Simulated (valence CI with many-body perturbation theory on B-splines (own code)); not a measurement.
# Level structure of Pa58+

Computed by configuration interaction combined with many-body perturbation theory (CI+MBPT): five valence electrons over a frozen Dirac-Fock core [Ar] 3d10, radial functions for each j: 11 s, 11 p, 10 d, 8 f, 5 g, 2 h, with the one-electron correlation potential Σ1, the two-electron term Σ2, the three-electron term Σ3, Breit, model QED; selected CI, second order for the rest, scaled by the run's own slope (own B-spline code, finite nucleus).

No measured spectrum was set against this ion. As an estimate, large intervals hold to a few tenths of a per cent, small ones and those within an open d or f shell to about a per cent. Among the levels kept, up to 2000 cm⁻¹ of a level comes from second order outside the variational space, and about a tenth of that is noise between levels of different J, which matters for small intervals.

Levels 1 to 45 of 183, with energies above the lowest level, (4s^2 4p1/2^2 4p3/2) J=3/2. "Leading %" is the weight of the configuration and term that name the level; weights of strongly mixed levels are sums over their largest components and can fall short, so below about 35 % the name and the second component can differ from the true leading terms, or belong to a minority configuration. In the jj column 3d3/2^4 stands for four electrons in 3d with j = 3/2.

```
No.  Configuration  Term    J  E (Ry)  Leading %   Second component      g                      Leading jj
  1         4s²4p³   ²P°  3/2   0.000         49    27 % 4s²4p³ ²D°  1.340      4s^2 4p1/2^2 4p3/2 (100 %)
  2       4s²4p²4d    ²D  3/2  15.899         42   33 % 4s²4p²4d ⁴F  0.784       4s^2 4p1/2^2 4d3/2 (99 %)
  3         4s²4p³   ⁴S°  3/2  20.797         55    44 % 4s²4p³ ²D°  1.458       4s^2 4p1/2 4p3/2^2 (99 %)
  4       4s²4p²4d    ²D  5/2  21.024         34   20 % 4s²4p²4d ⁴D  1.198       4s^2 4p1/2^2 4d5/2 (99 %)
  5         4s²4p³   ²D°  5/2  21.322         99                     1.191       4s^2 4p1/2 4p3/2^2 (99 %)
  6         4s²4p³   ²P°  1/2  22.007         99                     0.654       4s^2 4p1/2 4p3/2^2 (99 %)
  7          4s4p⁴    ⁴P  5/2  31.531         67      29 % 4s4p⁴ ²D  1.464       4s 4p1/2^2 4p3/2^2 (96 %)
  8          4s4p⁴    ²S  1/2  33.047         61      25 % 4s4p⁴ ⁴P  2.042       4s 4p1/2^2 4p3/2^2 (94 %)
  9          4s4p⁴    ²P  3/2  33.191         45      32 % 4s4p⁴ ²D  1.177       4s 4p1/2^2 4p3/2^2 (90 %)
 10       4s²4p²4d    ⁴F  5/2  36.589         46   45 % 4s²4p²4d ²F  0.959   4s^2 4p1/2 4p3/2 4d3/2 (99 %)
 11       4s²4p²4d    ⁴F  3/2  36.672         39   27 % 4s²4p²4d ⁴D  0.897   4s^2 4p1/2 4p3/2 4d3/2 (98 %)
 12       4s²4p²4d    ⁴D  1/2  36.676         80   15 % 4s²4p²4d ²P  0.190   4s^2 4p1/2 4p3/2 4d3/2 (99 %)
 13       4s²4p²4d    ²G  7/2  37.142         54   25 % 4s²4p²4d ²F  1.021   4s^2 4p1/2 4p3/2 4d3/2 (98 %)
 14       4s²4p²4f   ²F°  5/2  38.476         40  30 % 4s²4p²4f ⁴G°  0.847       4s^2 4p1/2^2 4f5/2 (98 %)
 15       4s²4p²4d    ²D  5/2  38.601         37   24 % 4s²4p²4d ²F  1.155   4s^2 4p1/2 4p3/2 4d3/2 (96 %)
 16       4s²4p²4d    ²D  3/2  38.806         35   26 % 4s²4p²4d ²P  1.193   4s^2 4p1/2 4p3/2 4d3/2 (91 %)
 17       4s²4p²4d    ²P  1/2  38.888         38   34 % 4s²4p²4d ⁴P  1.691   4s^2 4p1/2 4p3/2 4d3/2 (95 %)
 18       4s²4p²4f   ²F°  7/2  40.025         36  17 % 4s²4p²4f ⁴F°  1.138       4s^2 4p1/2^2 4f7/2 (98 %)
 19       4s²4p²4d    ⁴D  7/2  40.980         48   36 % 4s²4p²4d ⁴F  1.307  4s^2 4p1/2 4p3/2 4d5/2 (100 %)
 20       4s²4p²4d    ²G  9/2  41.584         64   36 % 4s²4p²4d ⁴F  1.183   4s^2 4p1/2 4p3/2 4d5/2 (99 %)
 21       4s²4p²4d    ²P  3/2  41.642         47   24 % 4s²4p²4d ⁴P  1.338   4s^2 4p1/2 4p3/2 4d5/2 (98 %)
 22       4s²4p²4d    ²F  5/2  41.836         37   27 % 4s²4p²4d ²D  1.116   4s^2 4p1/2 4p3/2 4d5/2 (98 %)
 23       4s²4p²4d    ⁴P  5/2  42.833         39   38 % 4s²4p²4d ²D  1.284   4s^2 4p1/2 4p3/2 4d5/2 (96 %)
 24         4s²4p³   ²P°  3/2  42.899         51    28 % 4s²4p³ ²D°  1.313             4s^2 4p3/2^3 (99 %)
 25       4s²4p²4d    ²F  7/2  42.953         64   17 % 4s²4p²4d ⁴F  1.130   4s^2 4p1/2 4p3/2 4d5/2 (97 %)
 26       4s²4p²4d    ²D  3/2  43.210         60   22 % 4s²4p²4d ²P  0.934   4s^2 4p1/2 4p3/2 4d5/2 (98 %)
 27       4s²4p²4d    ²P  1/2  43.354         56   37 % 4s²4p²4d ²S  1.213   4s^2 4p1/2 4p3/2 4d5/2 (97 %)
 28        4s4p³4d   ⁴D°  5/2  47.201         29   18 % 4s4p³4d ⁶D°  1.255   4s 4p1/2^2 4p3/2 4d3/2 (97 %)
 29        4s4p³4d   ⁴D°  3/2  47.264         28   22 % 4s4p³4d ⁶D°  1.267   4s 4p1/2^2 4p3/2 4d3/2 (98 %)
 30        4s4p³4d   ⁴P°  1/2  47.291         47   27 % 4s4p³4d ⁶D°  2.349   4s 4p1/2^2 4p3/2 4d3/2 (98 %)
 31        4s4p³4d   ⁴F°  7/2  47.732         23   17 % 4s4p³4d ²F°  1.241   4s 4p1/2^2 4p3/2 4d3/2 (94 %)
 32        4s4p³4d   ²D°  3/2  48.640         32   13 % 4s4p³4d ⁴D°  1.003   4s 4p1/2^2 4p3/2 4d3/2 (90 %)
 33        4s4p³4d   ²F°  5/2  49.227         34   22 % 4s4p³4d ⁴G°  0.922   4s 4p1/2^2 4p3/2 4d3/2 (94 %)
 34        4s4p³4d   ⁴D°  1/2  49.249         46   28 % 4s4p³4d ²P°  0.545   4s 4p1/2^2 4p3/2 4d3/2 (95 %)
 35        4s4p³4d   ⁴F°  9/2  51.492         50   27 % 4s4p³4d ⁶D°  1.342   4s 4p1/2^2 4p3/2 4d5/2 (98 %)
 36        4s4p³4d   ⁴D°  5/2  52.420         30   20 % 4s4p³4d ⁴P°  1.373   4s 4p1/2^2 4p3/2 4d5/2 (97 %)
 37          4s4p⁴    ⁴P  3/2  52.814         78      15 % 4s4p⁴ ²D  1.555         4s 4p1/2 4p3/2^3 (95 %)
 38       4s²4p4d²   ⁴G°  5/2  52.897         49  34 % 4s²4p4d² ²F°  0.757       4s^2 4p1/2 4d3/2^2 (95 %)
 39        4s4p³4d   ²F°  7/2  52.930         32   17 % 4s4p³4d ⁴D°  1.254   4s 4p1/2^2 4p3/2 4d5/2 (93 %)
 40        4s4p³4d   ²D°  3/2  53.019         36   18 % 4s4p³4d ⁴D°  1.124   4s 4p1/2^2 4p3/2 4d5/2 (92 %)
 41        4s4p³4d   ⁴D°  7/2  53.607         30   26 % 4s4p³4d ²F°  1.202   4s 4p1/2^2 4p3/2 4d5/2 (93 %)
 42          4s4p⁴    ²D  5/2  53.686         67      28 % 4s4p⁴ ⁴P  1.307         4s 4p1/2 4p3/2^3 (94 %)
 43        4s4p³4d   ²P°  1/2  54.078         48   32 % 4s4p³4d ⁴D°  0.682   4s 4p1/2^2 4p3/2 4d5/2 (97 %)
 44        4s4p³4d   ²P°  3/2  54.330         29   14 % 4s4p³4d ⁴P°  1.334   4s 4p1/2^2 4p3/2 4d5/2 (92 %)
 45        4s4p³4d   ²D°  5/2  54.565         32   22 % 4s4p³4d ²F°  1.097   4s 4p1/2^2 4p3/2 4d5/2 (92 %)
```

The ionisation energy to 4s²4p² ³P0 of the next ion comes out as 3711.5 eV (NIST: 3709 ± 6 eV (theoretical)). All 183 levels together are meant to be complete up to 77.679 Ry.

Timing: the run behind this took 9.3 min of wall time on one thread of Arm Neoverse N1. The host was shared with other jobs, which can slow a run.
